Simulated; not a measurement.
Consider the ligand exchange at the Si–O bond: `[SiH3][O][Mg][Cl]` + `N=C=C(O)F` → `OC(F)=C=N[SiH3]` + `[OH][Mg][Cl]`.

Isolated molecules relaxed with PBE0-D4/def2-TZVP; ΔE leaves out vibrations. CCSD(T)/CBS is the MP2 limit (def2-TZVPP, def2-QZVPP) plus CCSD(T) − MP2 in def2-TZVPP, frozen cores. DFT in def2-TZVPP. For Mg outer-core shells are correlated without core-valence functions, which leaves a few kJ/mol of doubt a bond. Each species was taken in one conformer, which may not be the lowest.

`[SiH3][O][Mg][Cl]`:

```xyz
7

Si   -1.196   -0.414    0.194
O     0.312    0.108   -0.051
Mg    1.975    0.683   -0.321
Cl    4.003    1.385   -0.650
H    -1.240   -1.901    0.301
H    -1.762    0.150    1.454
H    -2.093   -0.011   -0.927
```

`N=C=C(O)F`:

```xyz
7

N     0.741   -0.943    1.512
C     0.181   -0.294    0.637
C    -0.282    0.470   -0.319
O    -0.252    0.153   -1.623
F    -0.947    1.600   -0.024
H     0.172   -1.700    1.898
H     0.386    0.714   -2.081
```

`OC(F)=C=N[SiH3]`:

```xyz
10

O     1.673   -1.083   -1.783
C     0.536   -0.376   -1.664
F     0.208    0.377   -2.732
C    -0.180   -0.309   -0.567
N    -0.872   -0.307    0.433
Si   -0.730    0.701    1.863
H     1.517   -1.867   -2.325
H     0.402    1.661    1.773
H    -0.539   -0.220    3.007
H    -2.015    1.425    1.996
```

`[OH][Mg][Cl]`:

```xyz
4

O     1.087   -0.454   -0.147
Mg   -0.525    0.205    0.021
Cl   -2.540    1.013    0.180
H     1.977   -0.764   -0.054
```

```csv
level,ΔE (kJ/mol)
PBE0,67.6
HF/def2-TZVPP,78.9
HF/def2-QZVPP,80.3
MP2/def2-QZVPP,67.5
```

(1) What does CCSD(T)/CBS give? (Best estimate.)

Largest T1 diagnostic among the species: 0.014.

## Answers

(1) The calculation gave: +72.8 kJ/mol. The listed levels differ from it by -5.2, 6.1, 7.5, -5.3 kJ/mol.

In def2-TZVPP, CCSD(T) changes the Hartree–Fock value by −5.1 kJ/mol (the triples alone add −1.2 kJ/mol) and MP2 changes it by −11.3 kJ/mol.

CCSD(T)/CBS has its own doubt, a few kJ/mol and more with outer-core shells, so smaller differences from it don't rank the levels.

Wall-clock times of runs on species here (4 to 10 atoms): PBE0-D4/def2-TZVPP single point (4 runs), 0.65 to 5.5 s each on 2 to 4 threads; MP2/def2-QZVPP single point (3 runs), 17 to 25 s each on 2 to 4 threads; CCSD(T)/def2-QZVPP single point, 20 s on 4 threads; PBE0-D4/def2-TZVP relaxation (4 runs), 11 to 48 s each on 2 to 4 threads; PBE0-D4/def2-TZVP vibrational analysis (3 runs), 8.5 s to 2.6 min each on 2 to 4 threads; CCSD(T)/def2-TZVPP single point (4 runs), 2.3 s to 3 min each on 2 to 4 threads. They ran on Arm Neoverse V1 or Arm Neoverse V2 (where recorded). Some hosts were shared, and the program was a development build.
